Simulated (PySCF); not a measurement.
Bonds (- single, = double, # triple, : aromatic): C1=C2 1.342 Å, C2-C3 1.452 Å, C3=C4 1.354 Å, C4-B5 1.542 Å, B5-F6 1.328 Å, B5-F7 1.323 Å. C1 carries H8, H9; C2 carries H10; C3 carries H11; C4 carries H12. Stereochemistry as in C=C/C=C\B(F)F. H9 is cis to C3; H8 is trans to C3.

PySCF 2.14.0 with density-fitted response routines calculation with GIAO PBE0/pcSseg-1 shieldings and PBE0-D3(BJ)/def2-SVP geometry; one averaged value for each set of equivalent atoms, gas phase, no relativistic terms, a single conformation.

Scale: $^{13}$C, $^{1}$H vs TMS; BF3·OEt2 for $^{11}$B; $^{19}$F vs CFCl3 (reference shieldings calculated alike).

```csv
atoms,nucleus,count,Hirshfeld charge,δ (ppm)
H9,$^{1}$H,1,0.05,5.79
H11,$^{1}$H,1,0.05,7.12
H12,$^{1}$H,1,0.05,5.49
B5,$^{11}$B,1,0.30,?
H8,$^{1}$H,1,0.06,5.91
F6/F7,$^{19}$F,2,-0.14,-76.8
C4,$^{13}$C,1,-0.14,121.3
C3,$^{13}$C,1,-0.01,168.9
C2,$^{13}$C,1,-0.04,?
C1,$^{13}$C,1,-0.07,?
H10,$^{1}$H,1,0.04,7.56
```

Fill in the missing shifts.

Answers


- C2: 144.6 ppm, alkene CH; the olefinic region
- C1: 136.2 ppm, terminal =CH2 carbon; the olefinic region
- B5: 23.6 ppm, boron bonded to C, 2 F

A carbon bonded to boron is broadened by the quadrupolar boron nucleus and is often missing from a measured spectrum. Shifts are as computed. Against solution values, carbons near 30 ppm lie about +2 ppm off and those near 130 ppm about +5 ppm. Of 1211 compounds with measured shifts, 218 miss one by over three times the rms of a fit or turn the order of signals round; such compounds aren't used in these exercises. Unscaled 19F shifts against computed CFCl3 carry errors that often reach 10 to 50 ppm.

Timing: the PBE0/pcSseg-1 NMR shielding run behind this (12 atoms in its input) took 9.7 s of wall time on one thread (processor not recorded).
